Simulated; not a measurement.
The numbers below are computed, except where a source is named.
The mercury ion Hg2+, configuration [Xe] 4f14 5d10 (the NIST ground configuration). Code: a radial shooting solver on a logarithmic mesh with Libxc functionals. Model: scalar-relativistic Kohn-Sham, OLYP, spin-polarised, spherical densities, finite nucleus; Fermi nuclear charge, rms radius 5.4648 fm.

Local quantities along the radius. ELF = 1/(1 + alpha^2) is the electron localisation function; alpha = (tau - tau_W)/tau_unif compares the Pauli kinetic energy density with that of the uniform gas (summed over spins); r v_xc is r times the local exchange-correlation potential of spin up (hartree bohr). tau is taken from the large components.

r (bohr)    ELF    alpha   r v_xc
0.001543  0.999  0.02618  -0.1557
0.002091  0.999  0.03047  -0.1916
0.002811  0.999  0.03727  -0.2352
0.00378   0.998  0.04878  -0.2869
0.005123  0.995  0.07033  -0.3466
0.006887  0.988   0.1120  -0.4074
0.009334  0.959   0.2064  -0.4652
0.01255   0.847   0.4245  -0.5045
0.01687   0.556   0.8940  -0.5166
0.02287   0.337    1.401  -0.5455
0.03074   0.440    1.128  -0.6705
0.04167   0.691   0.6692  -0.8158
0.05602   0.719   0.6246  -0.9217
0.07531   0.458    1.087  -0.9312
0.1021    0.388    1.256   -1.025
0.1372    0.674   0.6952   -1.211
0.186     0.613   0.7938   -1.262
0.2501    0.281    1.598   -1.177
0.3362    0.610   0.8000   -1.413
0.4556    0.689   0.6725   -1.513
0.6126    0.374    1.294   -1.278
0.8302    0.438    1.133   -1.245
1.116     0.677   0.6913   -1.295
1.501     0.547   0.9094   -1.157
2.034     0.264    1.671  -0.8190
2.734     0.067    3.745  -0.5160
3.706     0.007    12.22  -0.6423
4.982     0.000    73.10  -0.3175

On this mesh the ELF has minima near r = 0.023, 0.088, 0.25, 0.71 bohr, which separate the shells, and maxima near 0.048 (0.74), 0.16 (0.71), 0.39 (0.71), 1.1 (0.68).

Time and hardware: the run behind this took 0.29 s of wall time on one thread of Arm Neoverse V2. The host was shared, so the time is rough.
